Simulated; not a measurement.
Coupled-cluster diagnostics for the cluster Sn2F⁺.

Geometry of the singlet (r2SCAN-D4/def2-TZVP):

```xyz
3

Sn   -0.3531   -0.8638   -1.2676
Sn    0.7758    1.2996    0.4315
F    -0.4227   -0.4358    0.8361
```

In the def2 sets Sn takes a core potential; there is no spin–orbit coupling. Correlated methods freeze 9 core orbitals; core or outer-core shells of Sn are correlated, in sets that lack core-valence functions. The geometry of the singlet was relaxed on an unsound state (restricted singlet, unstable towards broken spin symmetry). At PBE0-D4/def2-TZVP a broken-symmetry singlet of charge 1 lies 0.10 eV below the triplet, each at its own geometry. At PBE0-D4/def2-TZVP a broken-symmetry singlet of charge 1 lies 4.97 eV below the quintet, each at its own geometry. The structure comes from a short search, and lower isomers may exist.

Geometry of the charge 1 triplet (r2SCAN-D4/def2-TZVP):

```xyz
3

Sn   -0.126    0.860   -1.282
Sn   -0.789   -0.349    1.286
F     0.914   -0.511   -0.004
```

Geometry of the charge 1 quintet (r2SCAN-D4/def2-TZVP):

```xyz
3

Sn   -1.1802    0.6446    0.9770
Sn    0.3170   -1.2104   -0.8761
F     0.8631    0.5658   -0.1009
```

Problem. Estimate the CCSD(T) correlation energy, the shares of MP2 and (T), T1 and the reference's ⟨S²⟩ for: charge 1, singlet, own geometry in def2-TZVPP; charge 1, triplet, own geometry in def2-TZVPP; charge 1, quintet, own geometry in def2-TZVPP; and the rough time on 4 threads of Arm Neoverse V2 on a shared host.

Solution. 
```csv
state,basis,correlation (eV),MP2 share (%),(T) share (%),T1,⟨S²⟩ (pure),wall time,remarks
"charge 1, singlet, own geometry",def2-TZVPP,-22.868,98.5,3.2,0.018,0.00 (0.00),10 s,restricted SCF unstable
"charge 1, triplet, own geometry",def2-TZVPP,-22.507,98.6,3.1,0.019,2.05 (2.00),14 s,–
"charge 1, quintet, own geometry",def2-TZVPP,-21.216,98.1,2.9,0.024,6.03 (6.00),28 s,–
```
Customary marks for T1 are 0.02 (closed shells), 0.045 (open shells) and about 0.05 (3d metals). T1 exceeds 0.02 in 1 of 3 rows and 0.045 in 0; the higher it lies, the less the single-reference result can be trusted.
